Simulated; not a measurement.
Results of a calculation; reference values are marked as such.
Species: Fr2+. Configuration: [Hg] 6p5. Level of theory: Dirac Kohn-Sham, PBE, spin-unpolarised, spherical densities, finite nucleus; open shells fill j = l - 1/2 first; Fermi nuclear charge, rms radius 5.6951 fm (a radial shooting solver on a logarithmic mesh with Libxc functionals).

Normalised radial functions P(r) = r R(r) (large component), r in bohr:

```
   r/bohr * 5d5/2, o 6p1/2 (the largest magnitude, 1.1, reaches the edge; | marks zero, & curves that meet)
 0.001413                             &
   0.0019                             &
 0.002575                             &
 0.003461                             *o
 0.004691                             *o
 0.006307                             *o
  0.00848                             * o
  0.01149                             * o
  0.01545                             *  o
  0.02077                             |* o
  0.02815                             | * o
  0.03785                             |  o*
  0.05089                             |o    *
  0.06897                           o |        *
  0.09273                         o   |         *
   0.1257                         o   |       *
    0.169                             &
   0.2272                   *         |     o
   0.3079              *              |     o
   0.4139                      *     o|
   0.5565                   o         |         *
   0.7542                     o       |                        *
    1.014                             |   o                      *
    1.363                             |                o *
    1.848                             |        *          o
    2.484                             |  *           o
    3.367                             *      o
    4.526                             * o
    6.086                             &
```

5d5/2: eigenvalue -71.072 eV, 2 radial nodes at r = 0.171, 0.476 bohr, <r> = 1.05 bohr, 90 % of the charge inside 1.54 bohr. 6p1/2: eigenvalue -30.327 eV, 4 radial nodes at r = 0.0574, 0.169, 0.399, 0.936 bohr, <r> = 1.99 bohr, 90 % of the charge inside 2.87 bohr.

The run behind this took 0.18 s on one thread (processor not recorded).
